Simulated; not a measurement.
All-electron atom: Og in [Rn] 5f14 6d10 7s2 7p6 (a chosen configuration; the ground configuration is not known).

Calculated with a radial shooting solver on a logarithmic mesh with Libxc functionals: scalar-relativistic Kohn-Sham, SCAN, spin-unpolarised, spherical densities, finite nucleus; meta-GGA in the generalised Kohn-Sham scheme; Fermi nuclear charge, rms radius 6.14 fm (estimated from 0.836 A^(1/3) + 0.57 fm).

Energy parts (eV):
| part | energy |
|---|---|
| total | -1473915.38 |
| kinetic | 2057059.11 |
| electron-nucleus | -4022790.24 |
| Hartree | 512399.06 |
| exchange-correlation | -20583.31 |

Orbitals (lengths in bohr, moments of r in powers of bohr; <r^-3> diverges for s and p1/2; r(90%) holds 90 % of the orbital's charge):
orbital  occ.  eigenvalue (eV)      <r^4>   <1/r>  <r^-3>  r(90%)
1s          2        -222899.9  4.363e-08   217.4       -  0.0170
2s          2        -46723.03  5.086e-06   51.24       -  0.0590
2p          6        -33598.48  7.050e-06   33.79  151100  0.0640
3s          2        -12719.82  0.0001841   17.91       -   0.144
3p          6        -9239.808  0.0003031   13.27   40780   0.164
3d         10        -7360.282  0.0002509   11.78    3266   0.157
4s          2        -3757.539   0.003414   7.757       -   0.298
4p          6        -2634.048   0.006000   6.076   12130   0.343
4d         10        -1918.049   0.007368   5.393   924.0   0.363
4f         14        -1285.307   0.006489   5.006   216.2   0.353
5s          2        -1040.319    0.04756   3.683       -   0.572
5p          6        -662.7717    0.09107   2.938    3592   0.673
5d         10        -395.5089     0.1502   2.524   248.3   0.766
6s          2        -220.8074     0.7173   1.733       -    1.13
5f         14        -155.6640     0.2929   2.116   45.83   0.907
6p          6        -112.2580      1.764   1.322   813.3    1.41
6d         10         -36.4182      5.621  0.9975   40.59    1.89
7s          2         -27.7747      19.94  0.7201       -    2.60
7p          6          -7.4437      106.6  0.4690   91.13    3.95

The highest occupied level is 7p at -7.444 eV. Summed over all electrons, <r^2> = 97.15 bohr^2, which gives a Langevin (diamagnetic) susceptibility term of -76.9 x 10^-6 cm^3/mol.

Timing: the run behind this took 0.2 s on one thread (processor not recorded).
